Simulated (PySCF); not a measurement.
**Predicted spectroscopic data**

- GIAO PBE0/pcSseg-1 shieldings
- GFN2-xTB geometry
- program: PySCF 2.14.0 with density-fitted response routines
- single conformer, one averaged value for each set of equivalent atoms, no relativistic terms, no solvent

Shifts are taken against calculated references (same method and geometry level): ¹H, ¹³C vs TMS. Splittings of carbon signals by F and P are missing where no couplings were computed. Where no couplings were computed, multiplicities follow the n + 1 count of equivalent neighbours, and m marks all less simple cases (inequivalent or close neighbours, rings, F or P nearby). Shifts are as computed. Against solution values, carbons near 30 ppm lie about +3 ppm off and those near 130 ppm about +5 ppm. Of 1211 compounds with measured shifts, 218 miss one by over three times the rms of a fit or turn the order of signals round; such compounds aren't used in these exercises. OH and NH positions are gas-phase values without hydrogen bonding to other molecules.

**1.** `InChI=1S/CH12OSi4/c1-6(3,4)5-2/h2H,5H2,1,3-4H3`. ¹H NMR (600 MHz, computed): δ 5.71 (s, 2H), 3.67 (s, 6H), 0.30 (br s, 1H), 0.10 (s, 3H). ¹³C{¹H} NMR (computed): δ -8.2 (CH3).

**2.** SMILES C=Cc1pcc(F)c(C)p1, C$_{7}$H$_{7}$FP$_{2}$. ¹H NMR (600 MHz, computed): δ 8.86 (m, 1H), 7.52 (m, 1H), 7.33 (m, 1H), 5.54 (m, 1H), 2.86 (m, 3H). ¹³C{¹H} NMR (computed): δ 207.9, 170.4, 164.4, 149.6, 148.1, 118.4, 22.8.

**3.** SMILES C(C(=C)OC(F)(F)F)C#N, C$_{5}$H$_{4}$F$_{3}$NO. ¹H NMR (600 MHz, computed): δ 5.48 (br s, 1H), 5.22 (br s, 1H), 3.10 (s, 2H). ¹³C{¹H} NMR (computed): δ 155.6, 129.3, 120.1, 105.8, 23.8.

Time and hardware: 3 timed runs behind this (PBE0/pcSseg-1 NMR shielding; inputs of 14 to 18 atoms) took 32 to 67 s of wall time each, on one thread of Arm Neoverse V1 or Intel Xeon at 2.7 GHz. The hosts were shared, so the times are rough.
